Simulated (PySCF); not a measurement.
Run record: geometry optimisation, [RuCp(CO)2(NH3)]+ (`[NH3]->[Ru+2]1234(<-[C-]#[O+])(<-[C-]#[O+])<-[cH]5[cH]->1[cH]->2[cH-]->3[cH]->45`).

Method: PBE0-D3(BJ)/def2-SVP geometry optimisation, gas phase, def2 core potentials past Kr (PySCF 2.14.0). Start geometry: GFN2-xTB. A driver script takes a list of jobs; this job's settings line and coordinates (Å) are shown.

Input:
```
{"job": {"xc": "PBE0", "basis": "def2-SVP", "d3": "d3bj", "grid": 1, "maxiter": 30, "shake": 0.03, "kind": "geom"}, "charge": 1, "multiplicity": 1}
Ru     0.194170     0.134570    -0.450760
C      0.793290     1.148740     1.415270
C      1.208080    -0.202260     1.421300
C      0.243880    -1.028010     1.377290
C     -1.042850    -0.226880     1.355540
C     -0.632900     1.149690     1.447930
H      1.453000     2.027960     1.613580
H      2.339980    -0.491690     1.581390
H      0.145810    -2.091770     1.589770
H     -2.053090    -0.569160     1.573440
H     -1.287010     1.986840     1.631150
C      1.689080     0.181450    -1.514120
O      2.567180     0.212010    -2.129590
C     -0.622840     1.593840    -1.503480
O     -1.013200     2.442760    -2.079610
N     -0.875030    -1.336870    -1.656330
H     -1.860890    -1.397810    -1.444710
H     -0.486570    -2.274950    -1.459220
H     -0.822840    -1.265010    -2.684230
```

Output:
```
step   0  E = -570.59481269  max force = 0.195633
step   1  E = -570.64811740  max force = 0.042971
step   2  E = -570.65403557  max force = 0.008102
step   3  E = -570.65591279  max force = 0.010879
step   4  E = -570.65641227  max force = 0.006714
step   5  E = -570.65660326  max force = 0.002269
step   6  E = -570.65666021  max force = 0.001821
step   7  E = -570.65670437  max force = 0.002015
step   8  E = -570.65673166  max force = 0.001068
step   9  E = -570.65674737  max force = 0.000637
step  10  E = -570.65676107  max force = 0.001466
step  11  E = -570.65677927  max force = 0.002673
step  12  E = -570.65679640  max force = 0.002872
step  13  E = -570.65683293  max force = 0.001965
step  14  E = -570.65685855  max force = 0.001041
step  15  E = -570.65686811  max force = 0.000789
step  16  E = -570.65687810  max force = 0.000441
optimisation converged
```

Energies in Eh; «max force» is the largest Cartesian gradient component in Eh/bohr.

Task: How much energy does the optimisation release, in kJ/mol?

Result: E(step 0) − E(last step) = 0.062065 Eh, which is 163.0 kJ/mol.

Task: Give the first gradient maximum in eV/Å.

Result: With 1 Eh/bohr = 51.422 eV/Å, 10.060 eV/Å.

Main results: final energy -570.65688 Eh after 16 steps.

Task: Give the final coordinates.

Result: 0.106 Å rms from the input after alignment:
```
atom  x, y, z in Å
Ru1    0.0595    0.2094   -0.4022
C2     0.8125    1.1011    1.4646
C3     1.3478   -0.2290    1.3804
C4     0.2697   -1.1421    1.3769
C5    -0.9544   -0.3917    1.4971
C6    -0.6081    0.9813    1.5803
H7     1.3866    2.0246    1.5251
H8     2.4046   -0.4881    1.3119
H9     0.3554   -2.2277    1.3288
H10   -1.9603   -0.8029    1.5760
H11   -1.3083    1.8101    1.6898
C12    1.5587    0.4229   -1.5304
O13    2.5033    0.5799   -2.1452
C14   -0.8452    1.5981   -1.2997
O15   -1.3826    2.4778   -1.7826
N16   -0.8066   -1.2787   -1.6993
H17   -1.7805   -1.4691   -1.4575
H18   -0.3099   -2.1695   -1.6440
H19   -0.8049   -1.0131   -2.6856
```

Task: Estimate the wall time. Hardware: an Arm Neoverse V1 with one thread, on a shared host. And the peak memory of the process?

Result: About 9.8 min, with 1.1 GiB resident at the peak, the Python interpreter and its libraries included.
Labels such as C1 count atoms from 1, the log's own numbers from 0.
